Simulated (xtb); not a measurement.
xtb was given this input:
```
$ xtb mol.xyz --gfn 2 --uhf 1 --vipea --json

# file mol.xyz
10

C     -0.08073437     0.51425383     0.00202403
C      0.04477701    -0.19753283     1.29093157
C      0.04445320    -0.18802225    -1.29225504
H     -0.46360008     1.52072873     0.00525132
H      0.40419944     0.47041680     2.07407067
H      0.43018374     0.47888266    -2.06403124
H     -0.92265236    -0.59238384     1.63168364
H      0.72527311    -1.04407116     1.20462375
H      0.70335913    -1.05117986    -1.20587517
H     -0.92773804    -0.55458579    -1.64992641
```

Estimate the vertical electron affinity (with the method's empirical shift) that GFN2-xTB (xtb) returns for this input.

-1.30 eV

What is the computed vertical ionisation energy (with the method's empirical shift) (GFN2-xTB)?

6.84 eV
